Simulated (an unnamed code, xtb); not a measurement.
## Relative energy of two conformers of C2HFGaO

We compare X, `O=C=[CH][Ga][F]`, a doublet, with Y, `O=C=[CH][Ga][F]`, a doublet. Both are isolated molecules in the gas phase, relaxed with r2SCAN-D4/def2-SVP.

X (Å):

```xyz
6

C     0.6809    0.8310   -0.1247
C    -0.1587    0.2302   -0.9445
F    -0.7356    3.4669   -1.0122
Ga    0.5266    2.7671    0.0026
O    -0.9318   -0.2275   -1.6865
H     1.4235    0.2792    0.4533
```

Y (Å):

| atom | x (Å) | y (Å) | z (Å) |
| --- | --- | --- | --- |
| C | -1.6505 | -0.7861 | -0.2807 |
| C | -0.7176 | 0.1084 | -0.5256 |
| F | 1.6343 | 1.9536 | 0.2111 |
| Ga | 0.4994 | 0.7632 | 0.8498 |
| O | -2.4523 | -1.5799 | 0.0118 |
| H | -0.5796 | 0.5317 | -1.5250 |

Estimate which is lower in electronic energy at CCSD(T)/def2-SVP + ΔMP2/def2-TZVPP, and by roughly how much.

Too close to call at this level: CCSD(T)/def2-SVP + ΔMP2/def2-TZVPP gives E(Y) − E(X) = +0.010 eV.

The same difference at several levels:

| level | geometry | E(Y) − E(X) (eV) | departure from the last row (eV) | job, with rough time for the two |
| --- | --- | --- | --- | --- |
| r2SCAN-D4/def2-SVP | r2SCAN-D4/def2-SVP | +0.015 | +0.005 | optimisation, 2.2 min |
| HF/def2-SVP | r2SCAN-D4/def2-SVP | −0.011 | −0.021 | part of the CCSD(T) run |
| MP2/def2-SVP | r2SCAN-D4/def2-SVP | +0.013 | +0.002 | part of the CCSD(T) run |
| CCSD(T)/def2-SVP | r2SCAN-D4/def2-SVP | +0.009 | −0.001 | single point |
| CCSD(T)/def2-SVP + ΔMP2/def2-TZVPP | r2SCAN-D4/def2-SVP | +0.010 |  | single point, 66 s |

The largest departure from CCSD(T)/def2-SVP + ΔMP2/def2-TZVPP is that of HF/def2-SVP, 0.021 eV. Levels run at GFN2-xTB geometries aren't shown. The last row adds to CCSD(T) the change of the MP2 difference between the two basis sets, here +0.001 eV.

With harmonic frequencies from r2SCAN-D4/def2-SVP (ideal gas, rigid rotor, one conformer each, 298.15 K, 1 atm): on the last row, ΔE + ΔZPE = +0.002, ΔH = +0.005, ΔG = +0.002 eV.

Open shells are spin-unrestricted. The correlated steps freeze 13 core orbitals; the filled d shell of Ga is correlated, in a basis made for valence electrons. Run with the unnamed code; the last row on 2 threads of Arm Neoverse V1 on a shared host.

Run times: on 2 threads of Arm Neoverse V1. The machines were shared with other jobs. The unnamed code was a development build.
